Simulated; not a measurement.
A set of 12 reactions (substitution), with CCSD(T)/CBS values in kJ/mol:

```json
{"reaction": "`OCCCF` + HCl → `OCCCCl` + H–F", "ΔE": "-25.8"}
{"reaction": "`CSC(N)F` + `CO[Si](N)(F)F` → `CN[Si](F)(F)OC` + `NC(F)S`", "ΔE": "51.8"}
{"reaction": "`N#C/C=C/F` + `C[SiH](N)N` → `C[SiH](N)NC#N` + `C=CF`", "ΔE": "21.3"}
{"reaction": "`C=C(O)OC=S` + `[GaH2][SeH]` → `C=C(O)[Se][GaH2]` + `OC=S`", "ΔE": "-16.0"}
{"reaction": "`O=[CH][Al]1[NH][CH]1[SiH3]` + `[SiH3]S` → `O=CS[SiH3]` + `[SiH3][CH]1[NH][AlH]1`", "ΔE": "-36.4"}
{"reaction": "`C=C[SiH2][SiH2]Cl` + `[SiH3]CS` → `C=CSC[SiH3]` + `[SiH3][SiH2]Cl`", "ΔE": "31.4"}
{"reaction": "`C[SiH](Cl)[SbH2]` + `C[O][SnH]([OH])[Cl]` → `C[O][SnH]([Cl])[O]C` + `Cl[SiH2][SbH2]`", "ΔE": "109.5"}
{"reaction": "`C[S][GaH2]` + `[OH][Sn]([OH])([Cl])[Cl]` → `C[O][Sn]([OH])([Cl])[Cl]` + `[SH][GaH2]`", "ΔE": "39.1"}
{"reaction": "`CCC1C=CCC1` + `CCCS` → `CCCSCC` + `C1=CCCC1`", "ΔE": "8.5"}
{"reaction": "`C=CC(=O)OCC` + `CCCCO` → `C=CC(=O)OCCCC` + `CCO`", "ΔE": "0.9"}
{"reaction": "`C=COB(O)O` + `[SiH3]N[SiH2]Cl` → `C=CN([SiH3])[SiH2]Cl` + `OB(O)O`", "ΔE": "-10.8"}
{"reaction": "`FC(F)(F)F` + H₂S → `FC(F)(F)S` + H–F", "ΔE": "26.4"}
```

Calculated with an electronic-structure code (gas phase, PBE0-D4/def2-TZVP geometries, no zero-point term in ΔE). CCSD(T)/CBS adds triple-zeta CCSD(T) − MP2 to the extrapolated MP2 energy (def2 sets, frozen cores). This one scheme is used for every species. Functionals use def2-TZVPP. B3LYP here is the variant with VWN-RPA as its local correlation; programs differ in this. def2 core potentials past Kr. For Ga, Sb, Se, Sn outer-core shells are correlated without core-valence functions, which leaves a few kJ/mol of doubt a bond. Scalar relativity is left out up to krypton. One conformer a species, not always the lowest. Close contacts that the SMILES don't draw, and that count in the energies: Ga···O 2.18 Å in `C=C(O)[Se][GaH2]`.

(1) Give the mean, mean absolute and largest difference (level minus CCSD(T)/CBS, kJ/mol) for: r2SCAN-D4, ωB97X-V, ωB97M-V, PBE, r2SCAN, B3LYP, HF/def2-TZVPP, MP2/def2-TZVPP, SCS-MP2/def2-TZVPP, CCSD/def2-TZVPP, CCSD(T)/def2-TZVPP, HF/def2-QZVPP, MP2/def2-QZVPP, MP2/CBS(def2). (Best estimate.)

The largest T1 diagnostic in the set is 0.018, for `OC=S` (customary mark 0.02).

CCSD(T)/CBS is a level of theory with its own doubt, and the functionals carry their triple-zeta basis error, so these figures describe this set and don't rank the functionals.

Answers

(1) Computed: 
```csv
level,mean,mean absolute,largest
r2SCAN-D4,1.0,5.5,12.0
ωB97X-V,0.8,5.7,13.0
ωB97M-V,1.4,3.4,10.3
PBE,0.7,6.0,14.9
r2SCAN,1.5,5.8,12.8
B3LYP,3.4,8.5,21.3
HF/def2-TZVPP,7.7,15.2,38.6
MP2/def2-TZVPP,-1.2,3.7,-8.6
SCS-MP2/def2-TZVPP,0.0,2.3,8.2
CCSD/def2-TZVPP,2.1,5.1,14.8
CCSD(T)/def2-TZVPP,0.7,2.9,10.6
HF/def2-QZVPP,7.7,15.3,38.6
MP2/def2-QZVPP,-1.6,4.5,-8.7
MP2/CBS(def2),-1.9,5.7,-10.5
```

Wall-clock times of runs on species here (2 to 21 atoms): PBE0-D4/def2-TZVPP single point (47 runs), 0.15 to 8.5 s each on 2 to 5 threads, plus one NVIDIA H100 GPU for 8 of the runs; B97M-V/def2-TZVPP single point (31 runs), 0.45 to 13 s each on 2 to 5 threads, plus one NVIDIA H100 GPU for 3 of the runs; CCSD(T)/def2-QZVPP single point (6 runs), 0.75 to 38 s each on 2 threads, plus one NVIDIA H100 GPU for 2 of the runs; wB97M-V/def2-TZVPP single point (47 runs), 0.55 to 26 s each on 2 to 5 threads, plus one NVIDIA H100 GPU for 8 of the runs; PBE0-D4/def2-TZVP relaxation (47 runs), 0.6 to 83 s each on 2 to 5 threads, plus one NVIDIA H100 GPU for 10 of the runs; PBE0-D4/def2-TZVP vibrational analysis (27 runs), 1.2 s to 3.7 min each on 2 to 4 threads. They ran on various AMD EPYC, Arm Neoverse and Intel Xeon processors (where recorded). Some hosts and some GPUs were shared with other jobs. The program was a development build.
